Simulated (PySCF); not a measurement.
Species: C4H5NSe.
SMILES with atom numbers: `[N:1]#[C:2][CH2:3][CH2:4][CH:5]=[Se:6]` (hydrogens: H7, H8 on C3; H9, H10 on C4; H11 on C5)

Geometry (GFN2-xTB, Å), atoms numbered from 1 in this order:
```
atom  x, y, z in Å
N1    -2.3341    1.1546   -0.9029
C2    -1.6495    0.3099   -0.5511
C3    -0.7749   -0.7397   -0.0922
C4     0.4335   -0.1655    0.6706
C5     1.2742    0.6918   -0.2041
Se6    3.0104    0.5542   -0.3781
H7    -0.4337   -1.3151   -0.9575
H8    -1.3449   -1.4035    0.5636
H9     0.0627    0.4458    1.5018
H10    1.0266   -0.9822    1.0863
H11    0.7351    1.4524   -0.7624
```

The closed-shell SCF was solved with PySCF and density fitting under several settings on one GFN2-xTB geometry (grid level 2 and gas phase unless stated).

```json
{"settings": "PBE0/pcSseg-1", "basis functions": "151", "SCF cycles": "13", "E (Eh)": "-2610.8738", "HOMO (eV)": "-6.54", "LUMO (eV)": "-2.81", "dipole (D)": "3.24"}
{"settings": "PBE0/def2-SVPD", "basis functions": "181", "SCF cycles": "12", "E (Eh)": "-2610.7181", "HOMO (eV)": "-6.58", "LUMO (eV)": "-2.87", "dipole (D)": "3.28"}
{"settings": "PBE0/def2-SVP, grid level 4", "basis functions": "127", "SCF cycles": "12", "E (Eh)": "-2610.7053", "HOMO (eV)": "-6.40", "LUMO (eV)": "-2.69", "dipole (D)": "3.11"}
{"settings": "PBE0/Sadlej pVTZ", "basis functions": "229", "SCF cycles": "12", "E (Eh)": "-2611.1498", "HOMO (eV)": "-6.58", "LUMO (eV)": "-2.86", "dipole (D)": "3.28"}
{"settings": "CAM-B3LYP/def2-SVPD", "basis functions": "181", "SCF cycles": "14", "E (Eh)": "-2611.2600", "HOMO (eV)": "-7.87", "LUMO (eV)": "-1.76", "dipole (D)": "3.29"}
```

Q: Estimate the rows for these settings: (1) PBE0/def2-SVPD, IEF-PCM acetonitrile, energy threshold 1e-11 Eh; (2) PBE0/aug-pcSseg-1, fitting basis def2-qzvpp-jkfit; (3) HCTH407/pcSseg-1, level shift 0.1 Eh, start guess huckel.

A: 
```json
{"settings": "PBE0/def2-SVPD, IEF-PCM acetonitrile, energy threshold 1e-11 Eh", "basis functions": "181", "SCF cycles": "16", "E (Eh)": "-2610.7319", "HOMO (eV)": "-6.52", "LUMO (eV)": "-2.64", "dipole (D)": "4.38"}
{"settings": "PBE0/aug-pcSseg-1, fitting basis def2-qzvpp-jkfit", "basis functions": "225", "SCF cycles": "11", "E (Eh)": "-2610.8852", "HOMO (eV)": "-6.61", "LUMO (eV)": "-2.88", "dipole (D)": "3.29"}
{"settings": "HCTH407/pcSseg-1, level shift 0.1 Eh, start guess huckel", "basis functions": "151", "SCF cycles": "18", "E (Eh)": "-2612.7049", "HOMO (eV)": "-5.43", "LUMO (eV)": "-3.71", "dipole (D)": "3.13"}
```

Q: Over all rows, what range does the HOMO–LUMO gap span?

A: From 1.72 eV (HCTH407/pcSseg-1, level shift 0.1 Eh, start guess huckel) to 6.11 eV (CAM-B3LYP/def2-SVPD). The functional of the narrowest has no exact exchange, that of the widest range-separated exact exchange.

Q: And the dipole moment?

A: From 3.11 D (PBE0/def2-SVP, grid level 4) to 4.38 D (PBE0/def2-SVPD, IEF-PCM acetonitrile, energy threshold 1e-11 Eh); the largest is 1.41 times the smallest, and the median is 3.28 D.

Q: Compare two rows with the functional PBE0: PBE0/def2-SVP, grid level 4 and PBE0/aug-pcSseg-1, fitting basis def2-qzvpp-jkfit. Which energy is lower, and by how much?

A: PBE0/aug-pcSseg-1, fitting basis def2-qzvpp-jkfit (225 functions) lies 0.1799 Eh or 113 kcal/mol below PBE0/def2-SVP, grid level 4 (127 functions).

Cycle counts include a coarse-grid stage where the run had one. One conformer (not necessarily the lowest) at the GFN2-xTB geometry, without vibrations or thermal averaging.

Wall-clock times with 11 atoms in the input: PBE0/def2-SVP indirect spin-spin coupling, 20 s; TDDFT CAM-B3LYP/def2-SVPD, 21 s; PBE0/pcSseg-1 NMR shielding, 21 s; TDDFT PBE0/def2-SVPD (2 runs), 24 to 25 s each; HCTH407/pcSseg-1 NMR shielding, 28 s; PBE0/Sadlej pVTZ indirect spin-spin coupling, 40 s; TDDFT PBE0/aug-pcSseg-1, 46 s. They ran on one thread of Arm Neoverse V1. This isn't a like-for-like benchmark. The hosts were shared with other jobs.
